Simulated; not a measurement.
Isoelectronic series with 12 electrons, each ion in its NIST ground configuration. All-electron calculation, Dirac Kohn-Sham, PBE, spin-unpolarised, spherical densities, finite nucleus; Fermi nuclear charge, rms radius of each element as measured or else 0.836 A^(1/3) + 0.57 fm. Program: a radial shooting solver on a logarithmic mesh with Libxc functionals. Total energies (hartree) and mean radii <r> (bohr):

| ion | configuration | E (hartree) | 3s1/2 | 2p3/2 |
|---|---|---|---|---|
| Mg | [Ne] 3s2 | -200.27986 | 3.150 | 0.6902 |
| Ca8+ | [Ne] 3s2 | -658.16393 | 0.9989 | 0.3243 |
| Ni16+ | [Ne] 3s2 | -1393.52268 | 0.6168 | 0.2127 |
| Kr24+ | [Ne] 3s2 | -2413.39167 | 0.4458 | 0.1582 |
| Ru32+ | [Ne] 3s2 | -3728.29479 | 0.3476 | 0.1257 |
| Te40+ | [Ne] 3s2 | -5352.65157 | 0.2834 | 0.1042 |
| Nd48+ | [Ne] 3s2 | -7305.7177 | 0.2378 | 0.08880 |
| Er56+ | [Ne] 3s2 | -9612.9134 | 0.2035 | 0.07723 |
| Os64+ | [Ne] 3s2 | -12308.2163 | 0.1765 | 0.06821 |
| Po72+ | [Ne] 3s2 | -15437.2486 | 0.1547 | 0.06096 |
| U80+ | [Ne] 3s2 | -19062.1111 | 0.1363 | 0.05500 |
| Fm88+ | [Ne] 3s2 | -23273.1648 | 0.1206 | 0.05000 |
| Hs96+ | [Ne] 3s2 | -28199.6397 | 0.1068 | 0.04574 |

Cost: 13 timed runs behind this needed 0.05 to 0.06 s of wall time each (median 0.05 s), on one thread (processor not recorded).
